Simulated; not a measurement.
Reactions of CH$_{7}$BSSi (`CB([SiH3])S`).

Computed with an electronic-structure code on PBE0-D4/def2-TZVP structures; ΔE is electronic, products minus reactants. CCSD(T)/CBS is the MP2 limit (def2-TZVPP, def2-QZVPP) plus CCSD(T) − MP2 in def2-TZVPP, frozen cores. This one scheme is used for every species. DFT in def2-TZVPP. Open shells (•) are unrestricted, without spin–orbit coupling. def2 core potentials past Kr. For Br, Sn outer-core shells are correlated without core-valence functions, which leaves a few kJ/mol of doubt a bond. Scalar relativity is left out up to krypton. Each species was taken in one conformer, which may not be the lowest.

```tsv
reaction	CCSD/CBS(def2) (eV)	MP2/CBS(def2) (eV)	HF/CBS(def2) (eV)	PBE0-D4 (eV)	CCSD(T)/CBS(def2) (eV)
`CB([SiH3])S` + `[OH][Sn][Cl]` → `[SiH3][O][Sn][Cl]` + `CBS`	-1.36	-1.38	-1.66	-1.16	-1.31
`CB([SiH3])S` → `C[B]S`• + `[SiH3]`•	3.75	3.88	2.69	3.68	3.83
`CB([SiH3])S` → `CBS` + `[SiH2]`	2.23	2.46	1.97	2.48	2.30
`CB([SiH3])S` + `N[SiH](Cl)Cl` → `[SiH3]N[SiH](Cl)Cl` + `CBS`	-0.74	-0.77	-0.92	-0.59	-0.71
`CB([SiH3])S` → `C[B][SiH3]`• + `[SH]`•	4.70	5.08	3.43	4.79	4.86
`CB([SiH3])S` + H₂S → `CB(S)S` + SiH₄	-0.89	-0.99	-0.96	-0.87	-0.89
`CB([SiH3])S` + CH₃OH → `COB(C)S` + SiH₄	-1.49	-1.52	-1.65	-1.38	-1.47
`CB([SiH3])S` + `C=C(N)Br` → `C=C(Br)N[SiH3]` + `CBS`	-0.70	-0.75	-0.84	-0.54	-0.67
`CB([SiH3])S` + `O[SiH3]` → `CB(S)O[SiH3]` + SiH₄	-1.41	-1.41	-1.64	-1.31	-1.39
`CB([SiH3])S` + `C=N` → `C=NB(C)[SiH3]` + H₂S	-0.19	-0.20	-0.17	-0.27	-0.19
```

Largest T1 diagnostic: 0.017, for `[OH][Sn][Cl]`.

Wall times of runs on species here (2 to 13 atoms): PBE0-D4/def2-TZVPP single point (22 runs), 0.25 to 5 s each; PBE0-D4/def2-TZVP vibrational analysis (19 runs), 0.9 s to 3.1 min each. They ran on 2 to 4 threads of various AMD EPYC, Arm Neoverse and Intel Xeon processors (where recorded). Some hosts were shared with other jobs. The program was a development build.
